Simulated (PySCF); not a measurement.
Someone meant to run HF/6-31G in PySCF on OSi, charge +1, doublet, geometry from GFN2-xTB (a state made from the parent by changing its charge; the spin is typed, not shown lowest).

PySCF was given this input:
```python
from pyscf import gto, scf

mol = gto.Mole()
mol.atom = '''
Si   -0.00000000   -0.00000000   -0.54024550
0     0.00000000    0.00000000    0.94542963
'''
mol.basis = '6-31g'
mol.charge = 1
mol.spin = 1
mol.verbose = 4
mol.build()

mf = scf.UHF(mol)
mf.kernel()
mf.analyze()
```

What the program printed (banner, timings and long lists left out):

```
Traceback (most recent call last):
  File "site-packages/pyscf/gto/basis/__init__.py", line 718, in load
  File "site-packages/pyscf/gto/basis/parse_nwchem.py", line 102, in load
pyscf.lib.exceptions.BasisNotFoundError: Basis set not found for X

During handling of the above exception, another exception occurred:

Traceback (most recent call last):
  File "site-packages/pyscf/gto/basis/__init__.py", line 737, in load
  File "site-packages/basis_set_exchange/api.py", line 235, in get_basis
  File "site-packages/basis_set_exchange/misc.py", line 226, in expand_elements
  File "site-packages/basis_set_exchange/misc.py", line 43, in _Z_from_str
  File "site-packages/basis_set_exchange/lut.py", line 241, in element_Z_from_sym
  File "site-packages/basis_set_exchange/lut.py", line 171, in element_data_from_sym
KeyError: "No element data for symbol 'X'"

During handling of the above exception, another exception occurred:

Traceback (most recent call last):
  File "input.py", line 12, in <module>
  File "site-packages/pyscf/gto/mole.py", line 2563, in build
  File "site-packages/pyscf/gto/mole.py", line 458, in format_basis
  File "site-packages/pyscf/gto/mole.py", line 493, in converter
  File "site-packages/pyscf/gto/mole.py", line 486, in load
  File "site-packages/pyscf/gto/basis/__init__.py", line 740, in load
pyscf.lib.exceptions.BasisNotFoundError: Basis set not found for X in 6-31g
```

Question: Find the mistake and give the fix.

Answer: The element symbol of atom 2 was typed as 0. The program stops before any SCF cycle: `pyscf.lib.exceptions.BasisNotFoundError: Basis set not found for X in 6-31g`. Mend: type O.
```diff
 mol.atom = '''
-Si   -0.00000000   -0.00000000   -0.54024550
-0     0.00000000    0.00000000    0.94542963
+    Si   -0.000000   -0.000000   -0.540246
+    O     0.000000    0.000000    0.945430
 '''
```
The mended run converges to -363.31690 Eh.
